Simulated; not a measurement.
The numbers below are computed, except where a source is named.
Initial-state core-level shifts of the dubnium ion Db+ when its valence configuration changes from [Rn] 5f14 6d2 7s2. Code: a radial shooting solver on a logarithmic mesh with Libxc functionals. Model: scalar-relativistic Kohn-Sham, BLYP, spin-unpolarised, spherical densities, point nucleus. Shifts are changes of the shell-averaged eigenvalues in eV (positive: less bound).

\begin{tabular}{lrrrr}
valence & 3d & 4f & 5d & 6p \\ \hline
5f13 6d2 7s2 7p1 & -11.388 & -11.292 & -10.380 & -6.487 \\
5f11 6d4 7s2 7p1 & -27.730 & -27.373 & -24.134 & -12.379 \\
5f12 6d2 7s2 7p2 & -23.344 & -23.103 & -21.087 & -12.995 \\
5f14 6d2 7s1 7p1 & -1.914 & -1.918 & -1.914 & -1.861 \\
5f14 6d2 7p2 & -3.745 & -3.751 & -3.745 & -3.629 \\
5f14 6d1 7s1 7p2 & -5.447 & -5.434 & -5.445 & -5.159 \\
5f10 6d5 7s2 7p1 & -36.254 & -35.713 & -31.077 & -15.189 \\
5f14 6d3 7s1 & +1.427 & +1.413 & +1.436 & +1.324 \\
5f13 6d3 7s2 & -7.698 & -7.621 & -6.706 & -3.056 \\
\end{tabular}

Run times: 10 timed runs behind this needed 0.28 to 0.29 s of wall time each (median 0.28 s), on one thread (processor not recorded).
